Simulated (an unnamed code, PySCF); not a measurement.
H3BN, charge -1, singlet, geometry from GFN2-xTB (a state made from the parent by changing its charge), with bond 3-1 at 1.4 times its length. Base run: CASSCF(2,4)/cc-pVDZ in PySCF.

The PySCF input:
```python
from pyscf import gto, scf, mcscf
import numpy

mol = gto.M(
    atom='''
B    -0.63096042    0.19639556    0.00019177
N     0.61830350   -0.31624432   -0.00197809
H    -1.98131429   -0.85576131   -0.02069190
H    -0.95785585    1.41264181    0.01640834
H     1.38003234    0.37423570    0.01120453
''',
    basis='cc-pvdz',
    charge=-1,
    verbose=3,
)

mf = scf.RHF(mol)
mf.kernel()
mc = mcscf.CASSCF(mf, 4, 2)
mc.fix_spin_(ss=0.0)
mc.kernel()
occ = numpy.linalg.eigvalsh(mc.fcisolver.make_rdm1(mc.ci, mc.ncas, mc.nelecas))[::-1]
ss = mc.fcisolver.spin_square(mc.ci, mc.ncas, mc.nelecas)[0]
print('natural occupations', occ.round(4), ' <S^2>', round(ss, 4))
```

Programs used: unnamed code, PySCF; a row that names a program was run with it.

Each row names what was changed in the base input (with any setting that the change needs).

| change | ΔE vs base (mEh) | natural occupations | <S^2> of the state |
|---|---|---|---|
| base | 0.000 | 1.95 0.04 0.01 0.00 | 0.00 |
| orbitals = fixed (CASCI); correction = SC-NEVPT2 | ? | 1.99 0.01 0.00 0.00 | 0.00 |
| active space = 6 electrons, 6 orbitals | -43.057 | 1.98 1.95 1.95 0.05 0.05 0.02 | 0.00 |
| solver = newton | 0.000 | 1.95 0.04 0.01 0.00 | 0.00 |
| code = unnamed | 0.001 | - | - |
| fix_spin_ = off | 0.000 | 1.95 0.04 0.01 0.00 | 0.00 |
| orbitals = fixed (CASCI) | 26.609 | 1.99 0.01 0.00 0.00 | 0.00 |
| active space = 8 electrons, 8 orbitals | ? | ? | 0.00 |
| active space = 6 electrons, 8 orbitals | -53.380 | 1.98 1.95 1.95 0.05 0.04 0.02 0.01 0.00 | 0.00 |
| state_average = 2 states | ? | - | - |
| start = MP2 natural orbitals | 2.811 | 1.94 0.06 0.00 0.00 | 0.00 |

Problem. Fill in the missing entries.

Solution. 
- orbitals = fixed (CASCI); correction = SC-NEVPT2, ΔE vs base (mEh): -253.3
- active space = 8 electrons, 8 orbitals, ΔE vs base (mEh): -74.960
- active space = 8 electrons, 8 orbitals, natural occupations: 1.98 1.98 1.95 1.95 0.05 0.05 0.02 0.02
- state_average = 2 states, ΔE vs base (mEh): 25.237

Active orbitals are taken around the Fermi level unless the row says otherwise; CASSCF can end in different local minima, and two programs can end on different orbitals. State-averaged rows give the lowest state.
